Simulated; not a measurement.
Results of a calculation; reference values are marked as such.
All-electron atom: Pa in [Rn] 5f2 6d1 7s2.

Code: a radial shooting solver on a logarithmic mesh with Libxc functionals. Model: scalar-relativistic Kohn-Sham, PBE, spin-polarised, spherical densities, finite nucleus; open shells are filled with parallel spins first (spin-orbit coupling, left out, can overturn this in heavy ions); Fermi nuclear charge, rms radius 5.6995 fm.

Energy parts (eV):
part                       energy
total                  -739894.38
kinetic                 865192.92
electron-nucleus      -1868580.87
Hartree                 276079.10
exchange-correlation    -12585.53

Orbitals (lengths in bohr, moments of r in powers of bohr; r(90%) holds 90 % of the orbital's charge):
orbital  occ.  eigenvalue (eV)       <r^4>  r(90%)
1s down     1        -112888.4   2.077e-07  0.0257
1s up       1        -112888.4   2.077e-07  0.0257
2s up       1        -21021.47  0.00002860  0.0910
2s down     1        -21021.46  0.00002860  0.0910
2p up       3        -17541.43  0.00002573  0.0885
2p down     3        -17541.42  0.00002573  0.0885
3s up       1        -5287.258    0.001010   0.221
3s down     1        -5287.107    0.001010   0.221
3p up       3        -4317.815    0.001194   0.231
3p down     3        -4317.657    0.001194   0.231
3d up       5        -3459.450   0.0009209   0.217
3d down     5        -3459.324   0.0009209   0.217
4s up       1        -1336.941     0.02055   0.466
4s down     1        -1336.833     0.02056   0.466
4p up       3        -1019.908     0.02840   0.506
4p down     3        -1019.818     0.02840   0.506
4d up       5        -694.9983     0.03592   0.539
4d down     5        -694.9004     0.03591   0.539
4f up       7        -348.8587     0.04256   0.562
4f down     7        -348.7059     0.04250   0.562
5s up       1        -294.3360      0.3802   0.963
5s down     1        -293.7972      0.3788   0.962
5p up       3        -197.1599      0.6277    1.09
5p down     3        -196.4304      0.6245    1.09
5d up       5         -93.4534       1.328    1.32
5d down     5         -92.4942       1.318    1.32
6s up       1         -46.0720       9.311    2.14
6s down     1         -44.8040       9.345    2.15
6p up       3         -22.8678       22.89    2.69
6p down     3         -21.6654       23.32    2.70
7s up       1          -4.3795       547.0    5.96
7s down     1          -3.8023       643.0    6.21
5f up       2          -2.8060       29.87    2.66
6d up       1          -2.6886       311.5    5.13
6d down     0          -1.8828       449.8    5.59
5f down     0          -1.6231       39.19    2.75
7p up       0          -1.2708        2857    9.02
7p down     0          -0.9949        3804    9.68

The highest occupied level is 6d up at -2.689 eV. The density falls to 0.001 e/bohr^3 at r = 5.41 bohr. The electron density at the nucleus is 6.298e+06 e/bohr^3 (large components only).

The calculation behind this needed 0.27 s of wall time on one thread (processor not recorded).
